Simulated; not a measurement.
Reactions of C$_{2}$H$_{8}$AlFSi (`[CH3][Al]([F])[CH2][SiH3]`).

Program: an electronic-structure code. Geometries: PBE0-D4/def2-TZVP. ΔE: electronic, gas phase. CCSD(T)/CBS adds triple-zeta CCSD(T) − MP2 to the extrapolated MP2 energy (def2 sets, frozen cores). This one scheme is used for every species, atoms too. DFT in def2-TZVPP. B3LYP here is the variant with VWN-RPA as its local correlation; programs differ in this. No spin–orbit coupling; open shells (•) take unrestricted orbitals. Spin–orbit coupling would lower the free atoms: a little for Al, C, F, Si. Bonds to Ge, Se are less sure, by a few kJ/mol each and by 10 to 20 or more in all where they break to atoms, as the def2 sets lack core-valence functions. Scalar relativity is left out up to krypton. One conformer a species, not always the lowest.

```json
{"reaction": "`[CH3][Al]([F])[CH2][SiH3]` → `[CH2][Al]([CH3])[F]`• + `[SiH3]`•", "B3LYP-D4 (kcal/mol)": "85.4", "CCSD(T)/CBS(def2) (kcal/mol)": "90.5"}
{"reaction": "`[CH3][Al]([F])[CH2][SiH3]` + `NC(Cl)=[Se]` → `[SiH3]NC(Cl)=[Se]` + `[CH3][Al]([CH3])[F]`", "B3LYP-D4 (kcal/mol)": "-9.3", "CCSD(T)/CBS(def2) (kcal/mol)": "-9.2"}
{"reaction": "`[CH3][Al]([F])[CH2][SiH3]` + `OC[SiH2]O` → `OC[SiH2]O[SiH3]` + `[CH3][Al]([CH3])[F]`", "B3LYP-D4 (kcal/mol)": "-24.9", "CCSD(T)/CBS(def2) (kcal/mol)": "-23.7"}
{"reaction": "`[CH3][Al]([F])[CH2][SiH3]` + `ClB[SeH]` → `C[Se]BCl` + `[F][AlH][CH2][SiH3]`", "B3LYP-D4 (kcal/mol)": "11.6", "CCSD(T)/CBS(def2) (kcal/mol)": "11.5"}
{"reaction": "`[CH3][Al]([F])[CH2][SiH3]` + CH₃SH → `C[S][Al]([CH3])[F]` + `C[SiH3]`", "B3LYP-D4 (kcal/mol)": "-22.7", "CCSD(T)/CBS(def2) (kcal/mol)": "-22.6"}
{"reaction": "`[CH3][Al]([F])[CH2][SiH3]` + `O[SiH2]CS` → `CO[SiH2]CS` + `[F][AlH][CH2][SiH3]`", "B3LYP-D4 (kcal/mol)": "23.6", "CCSD(T)/CBS(def2) (kcal/mol)": "25.6"}
{"reaction": "`[CH3][Al]([F])[CH2][SiH3]` + H–F → `[CH3][Al]([F])[F]` + `C[SiH3]`", "B3LYP-D4 (kcal/mol)": "-43.1", "CCSD(T)/CBS(def2) (kcal/mol)": "-41.6"}
{"reaction": "`[CH3][Al]([F])[CH2][SiH3]` + H₂O → `[OH][Al]([F])[CH2][SiH3]` + CH₄", "B3LYP-D4 (kcal/mol)": "-35.2", "CCSD(T)/CBS(def2) (kcal/mol)": "-34.0"}
{"reaction": "`[CH3][Al]([F])[CH2][SiH3]` + `[OH][GeH3]` → `[CH3][Al]([F])[O][GeH3]` + `C[SiH3]`", "B3LYP-D4 (kcal/mol)": "-35.6", "CCSD(T)/CBS(def2) (kcal/mol)": "-34.7"}
{"reaction": "`[CH3][Al]([F])[CH2][SiH3]` → Al• + 2 C• + F• + 8 H• + Si•", "B3LYP-D4 (kcal/mol)": "1108.0", "CCSD(T)/CBS(def2) (kcal/mol)": "1113.0"}
```

Largest T1 diagnostic: 0.018, for Al•.

Wall-clock times of runs on species here (2 to 13 atoms): PBE0-D4/def2-TZVPP single point (23 runs), 0.15 to 6.5 s each; B3LYP-D4/def2-TZVPP single point (23 runs), 0.25 to 10 s each; PBE0-D4/def2-TZVP relaxation (23 runs), 0.76 s to 5.7 min each; CCSD(T)/def2-TZVPP single point (23 runs), 0.25 s to 6.4 min each; PBE0-D4/def2-TZVP vibrational analysis (19 runs), 0.8 s to 3.5 min each. They ran on 2 to 4 threads of various AMD EPYC, Arm Neoverse and Intel Xeon processors (where recorded). Some hosts were shared, and the program was a development build.
